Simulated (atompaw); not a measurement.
# uranium: one change to a PAW (atompaw) potential, before and after

- Element: U
- Generator: atompaw 4.2.0.5
- Type: PAW
- Functional: LDA (PW92)
- Relativity: scalar-relativistic
- Frozen core: [Xe] 4f14 5d10
- Valence charge: 14
- Reference configuration: 5f3 6s2 6p6 6d1 7s0 7p0 (charge +2)
- Partial waves: 6s (bound): rc 2.60 bohr; 7s (bound, empty): rc 2.60 bohr; 6p (bound): rc 2.60 bohr; 7p (bound, empty): rc 2.45 bohr; 6d (bound): rc 2.60 bohr; 6d channel at 1.55 Ry: rc 2.60 bohr; 5f (bound): rc 2.60 bohr; 5f channel at 0.45 Ry: rc 2.60 bohr
- Local potential: troulliermartins scheme with l = 4 at 0 Ry, radius 2.50 bohr
- Core correction: smooth core density matched at 1.60 bohr
- Augmentation charge: besselshape compensation charge, radius 2.35 bohr; PAW radius 2.60 bohr; waves and projectors: custom polynom2 7 10 vanderbiltortho

Change: local potential troulliermartins scheme with l = 4 at 0 Ry, radius 2.18 bohr.

Cutoffs: the cutoffs (Ry, on a coarse ladder) from which the occupation-weighted sum of valence levels, in a spherical-Bessel basis at the reference potential, stays within 10 and 1 mRy of its value at 400 Ry; they do not see the model core or the augmentation charge, which bear on the density cutoff.

Q: What does the change do?

A: The potential gets neither clearly harder nor softer (40 Ry and 80 Ry → 40 Ry and 80 Ry); both files keep a bound ghost (p, s); the range in which the s phases agree widens (upper end -1.0 → at the end of the scan).

```csv
quantity,base,changed
"cutoff, loose",40 Ry,40 Ry
"cutoff, tight",80 Ry,80 Ry
loose cutoff by channel (10 mRy a level),"s 10 Ry, p 18 Ry, d 15 Ry, f 21 Ry","s 10 Ry, p 15 Ry, d 15 Ry, f 21 Ry"
bound ghosts,"p, s","p, s"
s: phases at 2.62 bohr within 0.05 rad from the reference energy up to (Ry; the scan ends near 5),-1.0,to the end of the scan
p: phases at 2.62 bohr within 0.05 rad from the reference energy up to (Ry; the scan ends near 5),0.9,1.0
d: phases at 2.62 bohr within 0.05 rad from the reference energy up to (Ry; the scan ends near 5),3.8,3.4
f: phases at 2.62 bohr within 0.05 rad from the reference energy up to (Ry; the scan ends near 5),1.2,1.3
lowest overlap eigenvalue by channel,"s 0.68, p 1.00, d 0.87, f 1.00","s 0.68, p 1.00, d 0.87, f 1.00"
```

 A true bound ghost makes a file unfit for plane-wave use even where its test errors are small: the radial tests pick states by their node count and pass the ghost by. The cutoffs see the waves, projectors and local potential, not the compensation charge or the core.

The phases are scanned on a grid, which can step over a narrow ghost, so a range of agreement may be shorter than given.

Time and hardware: of two timed runs behind this, the shorter needed 16 s of wall time and the longer 18 s, on one thread (processor not recorded).
